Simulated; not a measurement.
Results of a calculation; reference values are marked as such.
Species: Es82+. Configuration: [Ne] 3s2 3p5 (the NIST ground configuration).

Code: a radial shooting solver on a logarithmic mesh with Libxc functionals. Model: Dirac Kohn-Sham, PBE, spin-unpolarised, spherical densities, point nucleus; open shells are shared between the two j in proportion to 2j + 1.

Energy parts (hartree):
part                       energy
total                 -25073.6637
kinetic                34342.1018
electron-nucleus      -61226.0575
Hartree                 2074.5187
exchange-correlation    -264.2267

Orbitals (lengths in bohr, moments of r in powers of bohr; r(max) is where P^2 peaks):
orbital     occ.  eigenvalue (hartree)      <r>      <r^2>    r(max)
1s1/2          2             -5393.600  0.01216  0.0002103  0.007032
2s1/2          2             -1258.577  0.04981   0.003011   0.04299
2p1/2          2             -1228.110  0.03990   0.002038   0.02999
2p3/2          4             -1020.422  0.05086   0.003147   0.03976
3s1/2          2             -496.7893   0.1241    0.01775    0.1182
3p1/2    1.66667             -485.4980   0.1153    0.01561    0.1085
3p3/2    3.33333             -429.4599   0.1320    0.02025    0.1257

The highest occupied level is 3p3/2 at -11686.2 eV. For comparison, the ionisation energy in NIST's Atomic Spectra Database is 11740 eV (theoretical). In exact Kohn-Sham theory the highest level is minus the ionisation energy, but local and semilocal functionals leave it too shallow, through self-interaction and a potential that decays too fast; potentials with the right tail come closer. The density falls to 0.001 e/bohr^3 at r = 0.42 bohr.

Beside tabulated values, note that spin-unpolarised runs miss the spin-polarisation part of the exchange energy of open shells.

Cost: the calculation behind this took 0.06 s (wall time) on one thread (processor not recorded).
